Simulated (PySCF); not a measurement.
# Broadened absorption spectrum of TeEt2

Compound: TeEt2, C₄H₁₀Te.
InChI=1S/C4H10Te/c1-3-5-4-2/h3-4H2,1-2H3

The calculation used PySCF, TDDFT CAM-B3LYP/def2-SVPD, vertical, gas phase, core orbitals frozen in the response, def2 core potentials past Kr. Isolated species at its PBE0-D3(BJ)/def2-SVP geometry (one conformer only). Spin–orbit coupling is left out.

Each state is given a Gaussian of 0.3 eV full width at half maximum, with ε(max) = 2.175×10⁸ f / Δν̃ (Δν̃ the width in cm⁻¹). The width is an assumption, not a result. The curve ends short of the highest state used, and states not computed would add to its high-energy end.

E (eV), ε (L mol⁻¹ cm⁻¹) and a bar:
```
     3.11          0 
     3.23          0 
     3.35          0 
     3.47          0 
     3.59          0 
     3.71          0 
     3.83          0 
     3.94          0 
     4.06          0 
     4.18          0 
     4.30          0 
     4.42          0 
     4.54          0 
     4.66          2 
     4.78          9 
     4.90         47 
     5.02        519 #
     5.14       3101 ########
     5.26       7734 ###################
     5.38       7966 ####################
     5.50       3602 #########
     5.62       1885 #####
     5.74       2958 #######
     5.86       2794 #######
     5.98       1963 #####
     6.10       4030 ##########
     6.22       8573 ######################
     6.34      11940 ##############################
     6.46       9619 ########################
     6.58       3979 ##########
```

Task: Where are the band maxima, and which computed states make them?

Result: 233 nm (5.32 eV), ε about 8800, made up of S3 (100%); 214 nm (5.79 eV), ε about 3200, made up of S4 (99%); 195 nm (6.36 eV), ε about 12000, made up of S6 (20%) and S7 (79%) (ε in L mol⁻¹ cm⁻¹; maxima over ε = 5, shares over 10%). The states used: S1 3.56 eV (f 0.0000); S2 4.90 eV (f 0.0001); S3 5.32 eV (f 0.097); S4 5.79 eV (f 0.035); S5 6.08 eV (f 0.0001); S6 6.21 eV (f 0.053); S7 6.40 eV (f 0.111); S8 6.74 eV (f 0.0085); S9 7.00 eV (f 0.0021); S10 7.18 eV (f 0.0007).

Task: What would ε be at 6.36 eV, the highest of these maxima, with half the width (0.15 eV)?

Result: About 17600 L mol⁻¹ cm⁻¹ against 12000, a factor of about 1.5; a lone state at its own centre would give exactly 2.

Task: On this curve, what absorbance would a 10⁻⁵ mol/L sample give at 222 nm over a 1 cm path?

Result: 222 nm is 5.585 eV, where ε is about 1900 L mol⁻¹ cm⁻¹, so A = ε c l ≈ 0.019 (Beer–Lambert, with the gas-phase spectrum and the assumed width).

Task: Does any computed singlet lie in the visible range?

Result: No computed singlet lies in the visible range (380 to 750 nm); the lowest, at 349 nm, stands 0.29 eV above its violet end (3.26 eV); a Tamm–Dancoff triplet lies at 400 nm, without intensity as long as spin–orbit coupling is left out.

All these states lie below the vertical ionisation energy of 7.64 eV (ΔSCF).

The TDDFT CAM-B3LYP/def2-SVPD run behind this (15 atoms in its input) took 2 min on one thread of Arm Neoverse N1, with a peak memory of 1.1 GiB. The host was shared, so the time is rough.
